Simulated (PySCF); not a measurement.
How the numbers were obtained: shielding tensors at PBE0/pcSseg-1 (GIAO), GFN2-xTB structure, in PySCF 2.14 (no solvent model, one computed conformer, one averaged value for each set of equivalent atoms, no relativistic terms).

δ = σ(ref) − σ, references computed at the same level: TMS for ¹H (σref 31.72), ¹³C (σref 186.93). Shifts are as computed. Against solution values, carbons near 30 ppm lie about +3 ppm off and those near 130 ppm about +5 ppm; carbons on Cl a further +6 ppm. Of 1211 compounds with measured shifts, 218 miss one by over three times the rms of a fit or turn the order of signals round; such compounds aren't used in these exercises. Carbons bonded to Cl come out too deshielded.

Problem. Order these molecules by the shift of their most shielded carbon-bound hydrogen, lowest δ first.
A. C[Si](C)(C)c1nccnn1
B. C#C/C=C\CCl
C. F/C=C(\F)C(F)=C(F)F

Solution. A (0.46 ppm, hydrogen on a methyl carbon bonded to Si), B (3.13 ppm, hydrogen on a terminal alkyne carbon), C (7.04 ppm, hydrogen on an alkene CH).

Problem. How many ¹³C and ¹H signals does each give (equivalence by symmetry and fast rotation, but not about amide C–N or C=N bonds)? `C[Si](C)(C)c1nccnn1`, `C#C/C=C\CCl`, `F/C=C(\F)C(F)=C(F)F`, `FC(F)C1=CC=C[Si@H]1C1CC1`

Solution. C[Si](C)(C)c1nccnn1: 4 C, 3 H; C#C/C=C\CCl: 5 C, 4 H; F/C=C(\F)C(F)=C(F)F: 4 C, 1 H; FC(F)C1=CC=C[Si@H]1C1CC1: 8 C, 10 H.

Cost: 4 timed runs behind this (PBE0/pcSseg-1 NMR shielding; inputs of 10 to 21 atoms) took 20 to 71 s of wall time each, on one thread of various Arm Neoverse and Intel Xeon processors. The hosts were shared with other jobs.
